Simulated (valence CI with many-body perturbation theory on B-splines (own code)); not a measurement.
**Ts102+: E2, M1, M2 decay**

Calculated by configuration interaction combined with many-body perturbation theory (CI+MBPT): five valence electrons over a frozen Dirac-Fock core [Ne], a basis of 9 s, 9 p, 8 d, 6 f, 3 g, 1 h functions for each j, with the one-electron correlation potential Σ1, the two-electron term Σ2, the three-electron term Σ3, Breit, model QED; selected CI, second order for the rest (own B-spline code, finite nucleus).

The last digits are not significant, and no measured levels were compared; by estimate large intervals hold to a few tenths of a per cent, small ones and those within an open d or f shell to about a per cent. Among the levels kept, up to 630 cm⁻¹ of a level comes from second order outside the variational space, and about a tenth of that is noise between levels of different J, which matters for small intervals. The start configuration was taken from a lighter ion of the sequence.

Lines 1 to 28 of 28 in falling wavelength, among levels below 44919 × 10³ cm⁻¹, chosen from the decays that carry over 1 % of a level's rate. Wavelengths and rates use the calculated energies. Electric multipoles are in the length gauge, E1 and E2 with the static RPA response of the core. S is in atomic units (e²a₀⁴ for E2 and M2, e²a₀⁶ for E3), for M1 in squared Bohr magnetons. Weak lines are less certain than strong ones. Lines between different terms over intervals too small for the method are left out, as are lines whose strength nearly cancels.

Levels are named by their leading jj configuration (3d3/2^4 stands for four electrons in 3d with j = 3/2), which in mixed levels can hold well under half, so a name can repeat and another be missing. Letters in brackets count levels of one name in rising energy.

```
λ vac (Å)                               Upper                           Lower  Type   A (s⁻¹)  S (a.u.)
    19.45      (3s 3p1/2^2 3p3/2 3d5/2) J=9/2  (3s 3p1/2^2 3p3/2 3d3/2) J=7/2    M1  1.50e+09  4.10e+00
    18.62      (3s^2 3p1/2 3p3/2 3d5/2) J=9/2  (3s^2 3p1/2 3p3/2 3d3/2) J=7/2    M1  1.63e+09  3.89e+00
    3.260  (3s^2 3p1/2 3p3/2 3d5/2) J=7/2 [a]      (3s^2 3p1/2^2 3d5/2) J=5/2    M1  2.42e+11  2.48e+00
    3.260  (3s^2 3p1/2 3p3/2 3d5/2) J=7/2 [a]      (3s^2 3p1/2^2 3d5/2) J=5/2    E2  6.54e+09  1.72e-05
    3.244      (3s^2 3p1/2 3p3/2 3d5/2) J=9/2      (3s^2 3p1/2^2 3d5/2) J=5/2    E2  4.82e+10  1.55e-04
    3.241  (3s^2 3p1/2 3p3/2 3d3/2) J=5/2 [a]      (3s^2 3p1/2^2 3d3/2) J=3/2    M1  1.32e+11  9.99e-01
    3.241  (3s^2 3p1/2 3p3/2 3d3/2) J=5/2 [a]      (3s^2 3p1/2^2 3d3/2) J=3/2    E2  2.47e+10  4.72e-05
    3.238  (3s^2 3p1/2 3p3/2 3d5/2) J=3/2 [a]      (3s^2 3p1/2^2 3d5/2) J=5/2    M1  1.41e+11  7.09e-01
    3.233  (3s^2 3p1/2 3p3/2 3d5/2) J=5/2 [a]      (3s^2 3p1/2^2 3d5/2) J=5/2    M1  1.47e+11  1.10e+00
    3.232  (3s^2 3p1/2 3p3/2 3d3/2) J=1/2 [a]      (3s^2 3p1/2^2 3d3/2) J=3/2    M1  2.61e+11  6.54e-01
    3.230          (3s^2 3p1/2 3p3/2^2) J=3/2      (3s^2 3p1/2^2 3p3/2) J=3/2    M1  4.16e+11  2.08e+00
    3.230          (3s^2 3p1/2 3p3/2^2) J=3/2      (3s^2 3p1/2^2 3p3/2) J=3/2    E2  2.55e+10  3.21e-05
    3.225      (3s^2 3p1/2 3p3/2 3d3/2) J=7/2      (3s^2 3p1/2^2 3d3/2) J=3/2    E2  5.36e+10  1.34e-04
    3.217          (3s^2 3p1/2 3p3/2^2) J=5/2      (3s^2 3p1/2^2 3p3/2) J=3/2    E2  8.97e+10  1.66e-04
    3.217          (3s^2 3p1/2 3p3/2^2) J=5/2      (3s^2 3p1/2^2 3p3/2) J=3/2    M1  6.92e+10  5.12e-01
    3.213  (3s^2 3p1/2 3p3/2 3d5/2) J=5/2 [b]      (3s^2 3p1/2^2 3d5/2) J=5/2    M1  1.29e+11  9.52e-01
    3.192          (3s^2 3p1/2 3p3/2^2) J=1/2      (3s^2 3p1/2^2 3p3/2) J=3/2    M1  2.13e+11  5.13e-01
    3.192          (3s^2 3p1/2 3p3/2^2) J=1/2      (3s^2 3p1/2^2 3p3/2) J=3/2    E2  6.57e+10  3.89e-05
    3.191  (3s^2 3p1/2 3p3/2 3d5/2) J=3/2 [b]      (3s^2 3p1/2^2 3d5/2) J=5/2    M1  1.37e+11  6.62e-01
    2.994      (3s 3p1/2^2 3p3/2 3d5/2) J=9/2      (3s^2 3p1/2^2 3d5/2) J=5/2    M2  2.33e+09  5.01e-06
    2.700  (3s 3p1/2^2 3p3/2 3d3/2) J=5/2 [a]      (3s^2 3p1/2^2 3p3/2) J=3/2    E2  6.34e+10  4.87e-05
    2.693          (3s 3p1/2^2 3d3/2^2) J=3/2      (3s^2 3p1/2^2 3d3/2) J=3/2    E2  5.68e+10  2.87e-05
    2.688      (3s 3p1/2^2 3p3/2 3d3/2) J=7/2      (3s^2 3p1/2^2 3p3/2) J=3/2    E2  1.05e+11  1.05e-04
    2.682          (3s 3p1/2^2 3d3/2^2) J=5/2      (3s^2 3p1/2^2 3d3/2) J=3/2    E2  2.10e+11  1.56e-04
    2.658          (3s 3p1/2^2 3d3/2^2) J=1/2      (3s^2 3p1/2^2 3d3/2) J=3/2    E2  1.55e+11  3.67e-05
    2.340  (3s 3p1/2^2 3p3/2 3d5/2) J=7/2 [a]      (3s^2 3p1/2^2 3p3/2) J=3/2    E2  1.95e+11  9.79e-05
    2.336  (3s 3p1/2^2 3p3/2 3d5/2) J=3/2 [a]      (3s^2 3p1/2^2 3p3/2) J=3/2    E2  3.94e+11  9.80e-05
    2.319      (3s 3p1/2^2 3p3/2 3d5/2) J=1/2      (3s^2 3p1/2^2 3p3/2) J=3/2    E2  3.82e+11  4.57e-05
```

Timing: the calculation behind this took 2.4 min of wall time on one thread of Intel Xeon Platinum 8559C (Emerald Rapids). The host was shared with other jobs.
